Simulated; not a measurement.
A set of 12 reactions (ligand exchange), with CCSD(T)/CBS values in kJ/mol:

```json
{"reaction": "`[F][GeH2][O]C(F)(F)F` + `BCS` → `BC[S][GeH2][F]` + `OC(F)(F)F`", "ΔE": "-17.7"}
{"reaction": "`B[Se]C` + `CS[SiH2]O` → `BO[SiH2]SC` + `C[SeH]`", "ΔE": "-31.5"}
{"reaction": "`BOC(=C)[SiH3]` + `CB[SiH2]S` → `BS[SiH2]BC` + `C=C(O)[SiH3]`", "ΔE": "49.0"}
{"reaction": "`BC(C)F` + `O[SiH3]` → `BO[SiH3]` + `CCF`", "ΔE": "-146.7"}
{"reaction": "`[CH3][SnH]([CH3])[SiH3]` + `N1[SiH2]P1` → `[SiH3]N1[SiH2]P1` + `[CH3][SnH2][CH3]`", "ΔE": "-43.5"}
{"reaction": "`[SiH3][SiH]1[CH2][SbH]1` + `[OH][Al]([SH])[Cl]` → `[SiH3][O][Al]([SH])[Cl]` + `[CH2]1[SiH2][SbH]1`", "ΔE": "-90.4"}
{"reaction": "`BOC(=C)[SiH3]` + `CO[SiH](N)O` → `CO[SiH](N)O[SiH3]` + `BOC=C`", "ΔE": "-114.5"}
{"reaction": "`O[SiH2]N[SiH](O)O` + `C[NH][GeH3]` → `C[N]([GeH3])[SiH2]O` + `N[SiH](O)O`", "ΔE": "2.7"}
{"reaction": "`[SiH3]B[SiH2][SiH3]` + `NBS` → `[SiH3]NBS` + `[SiH3]B[SiH3]`", "ΔE": "-29.5"}
{"reaction": "`[SiH3][O][SnH2][Cl]` + `FCS` → `FC[S][SnH2][Cl]` + `O[SiH3]`", "ΔE": "-20.2"}
{"reaction": "`FCO[SiH2]BCl` + `[CH3][Al]([CH3])[OH]` → `[CH3][Al]([CH3])[O]BCl` + `FCO[SiH3]`", "ΔE": "-185.5"}
{"reaction": "`C=C[SiH2]O[SiH3]` + `[NH2][AlH2]` → `[AlH2][NH][SiH2]O[SiH3]` + `C=C`", "ΔE": "-68.3"}
```

Computed with an electronic-structure code on PBE0-D4/def2-TZVP structures; ΔE is electronic, products minus reactants. CCSD(T)/CBS is the MP2 limit (def2-TZVPP, def2-QZVPP) plus CCSD(T) − MP2 in def2-TZVPP, frozen cores. This one scheme is used for every species. DFT in def2-TZVPP. B3LYP here is the variant with VWN-RPA as its local correlation; programs differ in this. def2 core potentials past Kr. For Ge, Sb, Se, Sn outer-core shells are correlated without core-valence functions, which leaves a few kJ/mol of doubt a bond. Scalar relativity is left out up to krypton. One conformer a species, not always the lowest. Close contacts that the SMILES don't draw, and that count in the energies: Cl···Al 2.55 Å in `[CH3][Al]([CH3])[O]BCl`.

(1) Give the mean, mean absolute and largest difference (level minus CCSD(T)/CBS, kJ/mol) for: PBE-D4, ωB97M-V, B2PLYP, PBE, r2SCAN, B3LYP, MP2/def2-TZVPP, SCS-MP2/def2-TZVPP, CCSD/def2-TZVPP, CCSD(T)/def2-TZVPP, SCS-MP2/def2-QZVPP, HF/CBS(def2), MP2/CBS(def2), CCSD/CBS(def2). (An estimate is asked.)

The largest T1 diagnostic in the set is 0.015, for `[SiH3]B[SiH2][SiH3]` (customary mark 0.02).

CCSD(T)/CBS is a level of theory with its own doubt, and the functionals carry their triple-zeta basis error, so these figures describe this set and don't rank the functionals.

Answers

(1) The calculation gave: 
```json
{"level": "PBE-D4", "mean": "7.1", "mean absolute": "11.9", "largest": "26.0"}
{"level": "ωB97M-V", "mean": "-0.9", "mean absolute": "3.0", "largest": "-7.2"}
{"level": "B2PLYP", "mean": "-1.7", "mean absolute": "3.5", "largest": "-7.1"}
{"level": "PBE", "mean": "7.4", "mean absolute": "11.7", "largest": "23.5"}
{"level": "r2SCAN", "mean": "1.8", "mean absolute": "4.0", "largest": "11.6"}
{"level": "B3LYP", "mean": "-0.2", "mean absolute": "3.7", "largest": "-7.4"}
{"level": "MP2/def2-TZVPP", "mean": "-3.1", "mean absolute": "3.5", "largest": "-8.7"}
{"level": "SCS-MP2/def2-TZVPP", "mean": "-4.0", "mean absolute": "6.4", "largest": "-12.3"}
{"level": "CCSD/def2-TZVPP", "mean": "-1.3", "mean absolute": "4.3", "largest": "-6.8"}
{"level": "CCSD(T)/def2-TZVPP", "mean": "-0.4", "mean absolute": "1.9", "largest": "4.9"}
{"level": "SCS-MP2/def2-QZVPP", "mean": "-4.0", "mean absolute": "5.8", "largest": "-11.8"}
{"level": "HF/CBS(def2)", "mean": "-9.8", "mean absolute": "18.5", "largest": "-38.8"}
{"level": "MP2/CBS(def2)", "mean": "-2.7", "mean absolute": "3.3", "largest": "-7.0"}
{"level": "CCSD/CBS(def2)", "mean": "-0.9", "mean absolute": "2.6", "largest": "-5.6"}
```

Wall times of runs on species here (6 to 15 atoms): PBE-D4/def2-TZVPP single point (46 runs), 0.65 to 6 s each on 2 to 4 threads, plus one NVIDIA H100 GPU for 5 of the runs; B97M-V/def2-TZVPP single point (34 runs), 1.6 to 21 s each on 2 to 4 threads, plus one NVIDIA H100 GPU for one of the runs; wB97M-V/def2-TZVPP single point (46 runs), 2 to 25 s each on 2 to 4 threads, plus one NVIDIA H100 GPU for 5 of the runs; MP2/def2-QZVPP single point (42 runs), 3.3 to 50 s each on 2 to 4 threads, plus one NVIDIA H100 GPU for 6 of the runs; PBE0-D4/def2-TZVP relaxation (46 runs), 2.9 s to 4.4 min each on 2 to 4 threads, plus one NVIDIA H100 GPU for 6 of the runs; PBE0-D4/def2-TZVP vibrational analysis (34 runs), 12 s to 4.7 min each on 2 to 4 threads, plus one NVIDIA H100 GPU for one of the runs. They ran on various AMD EPYC, Arm Neoverse and Intel Xeon processors (where recorded). Some hosts and some GPUs were shared, so the times are rough. The program was a development build.
